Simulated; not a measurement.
The numbers below are computed, except where a source is named.
Fractional charge and spin in the 6s shell of polonium: the spin-up occupation runs from 0 to 1 and the spin-down occupation from 0 to 1; the fullest corner is Po2+, [Xe] 4f14 5d10 6p(up 1, down 1) 6s(up 1, down 1). Code: a radial shooting solver on a logarithmic mesh with Libxc functionals. Model: scalar-relativistic Kohn-Sham, PBE, spin-polarised, spherical densities, point nucleus. Energy (eV) above the fullest corner. The planes named below are the two flat planes that join the four corners, with an edge along up + down = one added electron.

\begin{tabular}{lrrrrr}
down \ up & 0 & 0.25 & 0.5 & 0.75 & 1 \\ \hline
0 & 89.526 & 75.889 & 62.932 & 50.650 & 39.037 \\
0.25 & 75.889 & 62.993 & 50.769 & 39.212 & 28.315 \\
0.5 & 62.932 & 50.769 & 39.270 & 28.428 & 18.239 \\
0.75 & 50.650 & 39.212 & 28.428 & 18.294 & 8.803 \\
1 & 39.037 & 28.315 & 18.239 & 8.803 & 0.000 \\
\end{tabular}

Corners above the fullest one (they belong to Po3+ and the next ion): (up 1, down 0) 39.037 eV, (up 0, down 1) 39.037 eV, (up 0, down 0) 89.526 eV. With half an added electron in each spin the energy lies 0.233 eV from the planes, and with half an added electron in spin up alone -1.349 eV. The planes are only a guide here: the flat-plane condition holds for ground states with one frontier orbital, while this shell lies below other occupied shells, so the corners above the fullest one are inner-hole states and not the ground states of those ions.

Cost: 15 timed runs behind this needed 0.34 to 0.4 s of wall time each (median 0.36 s), on one thread (processor not recorded).
